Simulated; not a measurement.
A nudged elastic band was laid between two geometries of ClHOZn + H2 (6 atoms, charge 0, multiplicity 1).

All numbers below come from RKS PBE-D4/def2-SVP.

```json
{"movable images": "5", "climbing image": "yes", "spring": "5.0 eV/Å²", "optimiser": "quadratic models (default)", "start path": "through a guess of the saddle point", "force threshold": "0.05 eV/Å", "iteration limit": "60", "end points": "relaxed"}
```

First end point:

```xyz
6
Properties=species:S:1:pos:R:3
Zn 0.285 -0.142 0.328
Cl 0.959 0.176 2.304
O -0.340 -0.408 -1.324
H 0.365 -0.486 -1.993
H -2.153 -0.384 0.375
H -2.093 -0.259 1.135
```

Last end point:

```xyz
6
Properties=species:S:1:pos:R:3
Zn -1.137 -0.392 -0.466
Cl 0.391 0.089 2.080
O 0.041 -0.462 -1.803
H 0.952 -0.334 -1.481
H -2.315 -0.368 0.524
H -0.909 -0.036 1.972
```

**Question.** Which bonds break or form, and what moves?

**Answer.** Bonds broken: Zn1–Cl2, H5–H6. Bonds formed: Zn1–H5, Cl2–H6. ClHOZn + H2 becomes ClH + H2OZn.

**Question.** Give the energies along the band, and the barrier.

**Answer.** The forces met the threshold. The highest image is number 4 of 0 to 6, 1.17 eV above the first end and 0.27 eV above the last; the last end lies 0.90 eV above the first. A vibrational analysis at the climbing image gives one clearly imaginary mode, 632i cm⁻¹: a first-order saddle point. The orbitals stay closed-shell, which can raise the energy where a bond breaks towards radicals; this wasn't checked here.

| image | path coordinate (Å) | energy (eV) | Zn1–Cl2 (Å) | H5–H6 (Å) | Zn1–H5 (Å) |
| --- | --- | --- | --- | --- | --- |
| 0 | 0.00 | 0.00 | 2.11 | 0.77 | 2.45 |
| 1 | 0.57 | 0.01 | 2.12 | 0.77 | 2.61 |
| 2 | 1.14 | 0.13 | 2.13 | 0.78 | 2.42 |
| 3 | 1.71 | 0.58 | 2.23 | 0.82 | 2.00 |
| 4 | 2.27 | 1.17 | 2.48 | 1.11 | 1.67 |
| 5 | 2.75 | 0.95 | 2.84 | 1.57 | 1.56 |
| 6 | 3.22 | 0.90 | 3.01 | 2.05 | 1.54 |

**Question.** What is the geometry of the highest image?

**Answer.** 
```xyz
6
Properties=species:S:1:pos:R:3:forces:R:3
Zn -0.776 -0.263 -0.165 -0.01 0.00 0.00
Cl 0.296 -0.120 2.070 0.01 0.00 0.01
O -0.104 -0.417 -1.817 0.01 0.00 0.00
H 0.870 -0.449 -1.763 0.00 0.00 -0.01
H -2.059 -0.142 0.900 0.00 0.00 -0.01
H -1.204 -0.113 1.602 0.00 0.00 0.00
```

**Question.** What are the harmonic wavenumbers there?

**Answer.** 632i, 121, 198, 290, 404, 658, 817, 928, 963, 1356, 1633, 3707 cm⁻¹.

The band took 11 iterations and of the order of 100 core-seconds.

Run time: 52 s on 2 threads of Intel(R) Xeon(R) CPU @ 2.60GHz (Ice Lake) (shared host), peak memory 0.17 GiB.
